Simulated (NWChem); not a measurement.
C$_{2}$H$_{4}$O$_{2}$; SMILES C1OCO1

```xyz
8

C      0.9689     0.0000     0.0000
O      0.0000    -1.0241     0.0000
C     -0.9689     0.0000     0.0000
O      0.0000     1.0241     0.0000
H      1.6075     0.0000    -0.9068
H      1.6075     0.0000     0.9068
H     -1.6075     0.0000     0.9068
H     -1.6075     0.0000    -0.9068
```
Atoms are numbered in this order, from 1.

All runs: NWChem. STO-3G and 3-21G are far too small for this property and stand as cheap habits. The geometry was optimised at PBE0/def2-SVP. GIAO values for the isolated, static molecule; σ is the absolute isotropic shielding, δ = σ(reference) − σ with the isolated reference molecule computed at the same levels (13C: tetramethylsilane, 1H: tetramethylsilane, 17O: water).

Question: Estimate the computed values for Hartree-Fock/STO-3G. Quantities: δ C1 (ppm); δ O2 (ppm); δ H5 (ppm).

Answer: The δ C1 (ppm) comes out as 83.5. The δ O2 (ppm) is -22.0 and the δ H5 (ppm) is 3.46.
